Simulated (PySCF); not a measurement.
Gas-phase reaction: 3 C2H2 (acetylene) + 5 CH2FCF3 ⇌ 2 C4H6 (cyclic) + 4 C2HF5

Method: PySCF energies plus ideal-gas RRHO corrections (1 bar). † marks an energy on the PBE0/def2-TZVP geometry and frequencies. MP2 freezes the core. All species are closed-shell singlets. MP2 isn't extrapolated to the basis-set limit.

PBE/def2-TZVP† gives ΔH°(298 K) = -343 kJ.

Problem. What do PBE0/def2-QZVP†, MP2/def2-TZVPP†, ωB97M-V/def2-TZVP† give?

Solution. PBE0/def2-QZVP†: -360 kJ; MP2/def2-TZVPP†: -285 kJ; ωB97M-V/def2-TZVP†: -308 kJ. For scale, ΔH°(298 K) is -343 kJ at this level, -308 kJ at ωB97M-V/def2-TZVP†, and runs from -477 to -209 kJ over the 19 levels computed.
